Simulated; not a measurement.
`C=NB(F)F` + CH₃NH₂ → `CNB(F)F` + `C=N` at 500 K and 1 bar (ligand exchange at a B–N bond).

Gas-phase electronic energies from the program, PBE0-D4/def2-TZVP geometries. CCSD(T)/CBS is the MP2 limit (def2-TZVPP, def2-QZVPP) plus CCSD(T) − MP2 in def2-TZVPP, frozen cores. This one scheme is used for every species. Each species was taken in one conformer, which may not be the lowest.

| species | CCSD(T)/CBS energy (Eh) | H − E (kJ/mol) | S (J/(mol·K)) |
| --- | --- | --- | --- |
| `C=NB(F)F` | -318.45710 | 140.6 | 349.2 |
| CH₃NH₂ | -95.75281 | 191.8 | 270.3 |
| `CNB(F)F` | -319.70892 | 209.3 | 363.2 |
| `C=N` | -94.52360 | 124.2 | 249.5 |

H − E and S are ideal-gas, rigid-rotor, harmonic terms from PBE0-D4/def2-TZVP, for one conformer and one mirror image of each species. 1 Eh = 2625.50 kJ/mol, R = 8.31446 J/(mol·K).

Question: By hand: ΔE, ΔH, ΔS and ΔG.

Answer: ΔE = (-319.70892) + (-94.52360) − (-318.45710) − (-95.75281) = -0.02261 Eh = -59.4 kJ/mol. Δ(H − E) = 209.3 + 124.2 − 140.6 − 191.8 = 1.1, so ΔH = -58.3 kJ/mol. ΔS = 363.2 + 249.5 − 349.2 − 270.3 = -6.8 J/(mol·K). ΔG = -58.3 − 500 × (-6.8)/1000 = -54.9 kJ/mol.

Question: By hand: the equilibrium constant, and the temperature at which ΔG would vanish if ΔH and ΔS stayed fixed.

Answer: log₁₀ K = −ΔG/(RT ln 10) = 5.7. ΔG = 0 at ΔH/ΔS = 8574 K, far beyond where these terms or the molecules hold.

The number of gas molecules stays the same, so ΔS is small and ΔH decides. A doubt of 5 kJ/mol in ΔE shifts log₁₀ K by 0.5 here. Other conformers and mirror images would add mixing entropy, several J/(mol·K) or more a flexible species. These are equilibria of isolated gas molecules and say nothing of rates. Largest T1 diagnostic: 0.013 (customary marks: 0.02 for closed shells, 0.045 for open ones).

Wall times of runs on species here (5 to 9 atoms): PBE0-D4/def2-TZVPP single point (4 runs), 0.8 to 3.8 s each; MP2/def2-QZVPP single point (3 runs), 4.9 to 28 s each; PBE0-D4/def2-TZVP relaxation (4 runs), 4.4 to 30 s each; CCSD(T)/def2-QZVPP single point, 21 s; CCSD(T)/def2-TZVPP single point (4 runs), 2.5 s to 1.8 min each; PBE0-D4/def2-TZVP vibrational analysis (4 runs), 11 s to 2.9 min each. They ran on 2 threads of Arm Neoverse V2 (where recorded). Some hosts were shared with other jobs. The program was a development build.
